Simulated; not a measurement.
PBE against PBE0 for [TeCl2]+. Each level is taken at its own relaxed geometries (where no basis is named, def2-TZVP with def2 ECPs; DFT functionals carry a dispersion term only where D3 is named).

The structure compared is the lowest at PBE0 among those that both levels reach and that pass the checks made (modes over 15 cm⁻¹, clear bonding, no singlet with degenerate open orbitals and, where defined, T1 under 0.022 for singlets or 0.03 for open shells and <S²> within 0.1 of the pure value). Its geometry at PBE0:

```xyz
3

Te    -0.0077    -0.0007     0.9506
Cl     1.1106     1.3329    -0.4654
Cl    -1.1029    -1.3322    -0.4852
```
Charge +1, spin multiplicity 2.

| quantity | PBE | r2SCAN | B3LYP (VWN5) | PBE0 |
|---|---|---|---|---|
| mean Cl–Te bond of the doublet (Å) | … | 2.255 | 2.270 | 2.244 |
| highest mode of the doublet (cm⁻¹) | … | 429 | 418 | 441 |
| harmonic zero-point energy of the doublet (kcal/mol) | … | 1.41 | 1.38 | 1.45 |

**Question.** Estimate the withheld PBE values from the levels shown.

**Answer.** 
- mean Cl–Te bond of the doublet (Å), PBE: 2.273
- highest mode of the doublet (cm⁻¹), PBE: 412
- harmonic zero-point energy of the doublet (kcal/mol), PBE: 1.36

PBE − PBE0: mean Cl–Te bond of the doublet (Å) +0.030; highest mode of the doublet (cm⁻¹) -29; harmonic zero-point energy of the doublet (kcal/mol) -0.09.

From some starts the two end differently, for example:
- multiplicity 4: PBE gives same bonds, bent, 63°, with the ligands Cl···Cl only 2.72 Å apart (Cs minimum); PBE0 gives complex of ClTe + Cl (closest contact Te···Cl 3.2 Å, total charge +1) (Cs minimum, +58.5 kcal/mol above the structure compared).

Open shells are unrestricted. Only some starts were tried; other isomers or loose complexes may lie lower. Modes are matched by rank, not by symmetry. The multiplicity alone is fixed; the levels may sit in different spatial states. 

PBE0 is itself an approximate functional, so these are differences between two approximations. Differences are taken before rounding.
Like structures have the same bonds, angles within 12° and torsions within 30°; open shells and d-metal species must also agree within 0.045 Å and 12 % in the top mode, and such a diatomic may not be both longer by over 0.015 Å and stiffer by over 3 % at one level, to screen out the grossest mismatches of electronic state.
Spin–orbit coupling is left out, which matters for heavy atoms.
Bonds are judged by distance (1.2 times the sum of covalent radii, 1.32 for bridging hydrogen, 1.5 where pieces are held stiffly; atoms across a flat four-ring of two O, N, S or halogen bridges, and doubly bridged s-block atoms, are not joined).
